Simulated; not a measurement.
Reactions of Cl3GeHSe (`[Cl][Ge]([Cl])([Cl])[SeH]`).

Program: an electronic-structure code. Geometries: PBE0-D4/def2-TZVP. ΔE: electronic, gas phase. CCSD(T)/CBS adds triple-zeta CCSD(T) − MP2 to the extrapolated MP2 energy (def2 sets, frozen cores). This one scheme is used for every species. DFT in def2-TZVPP. For Ge, Se, Ti outer-core shells are correlated without core-valence functions, which leaves a few kJ/mol of doubt a bond. Scalar relativity is left out up to krypton. One conformer a species, not always the lowest.

```tsv
reaction	PBE0-D4 (kJ/mol)	r2SCAN-D4 (kJ/mol)	HF/CBS(def2) (kJ/mol)	CCSD(T)/CBS(def2) (kJ/mol)
`[Cl][Ge]([Cl])([Cl])[SeH]` + `FC1O[SiH2]1` → `FC1([SeH])O[SiH2]1` + `[Cl][GeH]([Cl])[Cl]`	102	99	105	100
`[Cl][Ge]([Cl])([Cl])[SeH]` + `BCN=C` → `BC/N=C/[SeH]` + `[Cl][GeH]([Cl])[Cl]`	83	80	85	86
`[Cl][Ge]([Cl])([Cl])[SeH]` + `CC(C)N` → `CC(C)[NH][Ge]([Cl])([Cl])[Cl]` + H₂Se	38	35	32	29
`[Cl][Ge]([Cl])([Cl])[SeH]` + `[Cl][GeH2][Cl]` → `[Cl][GeH]([Cl])[SeH]` + `[Cl][GeH]([Cl])[Cl]`	-2	-2	-5	-2
`[Cl][Ge]([Cl])([Cl])[SeH]` + H₂Se → `[SeH][SeH]` + `[Cl][GeH]([Cl])[Cl]`	57	58	46	60
`[Cl][Ge]([Cl])([Cl])[SeH]` + `C[SiH2]N` → `C[SiH](N)[SeH]` + `[Cl][GeH]([Cl])[Cl]`	-16	-16	-19	-17
`[Cl][Ge]([Cl])([Cl])[SeH]` + `[OH][Ti]([F])([SH])[Cl]` → `[SH][Ge]([Cl])([Cl])[Cl]` + `[OH][Ti]([F])([Cl])[SeH]`	5	4	5	3
`[Cl][Ge]([Cl])([Cl])[SeH]` + H–F → `[F][Ge]([Cl])([Cl])[Cl]` + H₂Se	12	-1	-22	10
`[Cl][Ge]([Cl])([Cl])[SeH]` + `CCNC` → `CC[N](C)[Ge]([Cl])([Cl])[Cl]` + H₂Se	41	38	45	29
```

Largest T1 diagnostic: 0.025, for `[OH][Ti]([F])([SH])[Cl]`, so its coupled-cluster energy is less sure.

Wall times of runs on species here (2 to 16 atoms): PBE0-D4/def2-TZVPP single point (21 runs), 0.15 to 7.5 s each on 2 to 5 threads, plus one NVIDIA H100 GPU for 2 of the runs; PBE0-D4/def2-TZVP vibrational analysis (16 runs), 1.2 s to 6.7 min each on 2 to 5 threads, plus one NVIDIA H100 GPU for 2 of the runs. They ran on various AMD EPYC and Arm Neoverse processors (where recorded). Some hosts and some GPUs were shared, so the times are rough. The program was a development build.
